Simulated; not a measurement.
Reactions of C$_{8}$H$_{18}$O, SMILES `CCCCC(CC)CO`.

Program: an electronic-structure code. Geometries: PBE0-D4/def2-TZVP. ΔE: electronic, gas phase. CCSD(T)/CBS is the MP2 limit (def2-TZVPP, def2-QZVPP) plus CCSD(T) − MP2 in def2-TZVPP, frozen cores. This one scheme is used for every species. Functionals use def2-TZVPP. Triplets are unrestricted, without spin–orbit coupling. Each species was taken in one conformer, which may not be the lowest. Close contacts that the SMILES don't draw, and that count in the energies: O···B 1.73 Å in `BC(=O)CO`.

```tsv
reaction	LDA (SPW92) (kJ/mol)
`CCCCC(CC)CO` + H₂O → `CCCCC(O)CC` + CH₃OH	41
`CCCCC(CC)CO` + H₂ → `CCCCC(C)CC` + H₂O	-97
`CCCCC(CC)CO` + `BC=O` → `BC(=O)CO` + `CCCCCCC`	-68
`CCCCC(CC)CO` → `[CH2]` (triplet) + `CCCCC(O)CC`	493
`CCCCC(CC)CO` + `CC(C)N` → `CCCCNC(C)C` + `CCCCO`	27
`CCCCC(CC)CO` + CH₄ → `CCC(C)CO` + `CCCC`	3
```

Task: Give the CCSD(T)/CBS values in the same order. (Estimate.)

Result: Computed: 46, -111, -48, 420, 32, 3 kJ/mol.

Largest T1 diagnostic: 0.021, for `BC=O`.

Wall-clock times of runs on species here: PBE0-D4/def2-TZVP vibrational analysis (10 runs), 0.15 s to 3.7 min each. They ran on 2 to 4 threads of various AMD EPYC and Arm Neoverse processors (where recorded). Some shared hosts; development build.
